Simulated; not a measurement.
Reaction (redistribution): `[F][Ge]([F])([Br])[Br]` + `C[SiH](O)O` → `[CH3][Ge]([F])([F])[Br]` + `O[SiH](O)Br`

Program: an electronic-structure code. Geometries: PBE0-D4/def2-TZVP. ΔE: electronic, gas phase. CBS: MP2 limit from def2 TZ/QZ plus the TZ coupled-cluster correction, frozen cores. Functionals use def2-TZVPP. For Br, Ge outer-core shells are correlated without core-valence functions, which leaves a few kJ/mol of doubt a bond. Scalar relativity is left out up to krypton. Each species was taken in one conformer, which may not be the lowest.

`[F][Ge]([F])([Br])[Br]`:

```xyz
5

F    -0.649   -1.599   -0.318
Ge    0.027   -0.066    0.019
F     1.470   -0.386    0.878
Br   -1.382    1.090    1.342
Br    0.534    0.961   -1.921
```

`C[SiH](O)O`:

Cartesian coordinates in Å:
```
C 0.670 -0.368 -1.121
Si -0.109 0.452 0.346
O -1.732 0.256 0.141
O 0.416 -0.170 1.777
H 0.385 -1.422 -1.177
H 0.345 0.113 -2.046
H 1.759 -0.309 -1.066
H 0.237 1.890 0.458
H -2.308 0.676 0.781
H 0.337 -1.117 1.905
```

`[CH3][Ge]([F])([F])[Br]`:

Cartesian coordinates in Å:
```
C 0.495 0.718 0.675
Ge -0.404 -0.478 -0.526
F -2.107 -0.426 -0.287
F -0.192 0.016 -2.160
Br 0.227 -2.658 -0.396
H 1.565 0.691 0.477
H 0.302 0.410 1.702
H 0.113 1.727 0.513
```

`O[SiH](O)Br`:

```xyz
7

O     0.750   -0.813   -1.143
Si   -0.141   -0.336    0.124
O    -0.955    1.026   -0.253
Br    1.121    0.112    1.907
H     1.353   -0.184   -1.543
H    -1.015   -1.468    0.462
H    -1.114    1.662    0.446
```

```
             level  ΔE (kJ/mol)
           LC-ωPBE        -44.0
SCS-MP2/def2-TZVPP        -42.3
```

Q: What does CCSD(T)/CBS give? (Best estimate.)

A: The calculation gave: -47.6 kJ/mol. The listed levels differ from it by 3.6, 5.3 kJ/mol.

Largest T1 diagnostic among the species: 0.011.

From BLYP to BHLYP (50 % exact exchange), in def2-TZVPP and without D4, ΔE moves by −3.9 kJ/mol. At CCSD(T), def2-SVP lies +12.2 kJ/mol from the extrapolated value and def2-TZVPP +5.8 kJ/mol. Leaving LDA and LC-ωPBE aside and taking each functional with its dispersion term where it has one, the values, not all of them listed here, spread over 7.1 kJ/mol, from PBE-QIDH to B97M-V. LDA lies −3.2 kJ/mol from PBE without D4.

CCSD(T)/CBS has its own doubt, a few kJ/mol and more with outer-core shells, so smaller differences from it don't rank the levels.

Wall times of runs on species here (5 to 10 atoms): PBE0-D4/def2-TZVPP single point (4 runs), 1.9 to 6.5 s each; B97M-V/def2-TZVPP single point (4 runs), 6 to 16 s each; CCSD(T)/def2-SVP single point (4 runs), 3 to 24 s each; PBE0-D4/def2-TZVP relaxation (4 runs), 21 to 53 s each; PBE0-D4/def2-TZVP vibrational analysis (4 runs), 1.9 to 4.7 min each; CCSD(T)/def2-TZVPP single point (4 runs), 39 s to 8.4 min each. They ran on 2 to 4 threads of Arm Neoverse V1 (where recorded). Some hosts were shared, and the program was a development build.
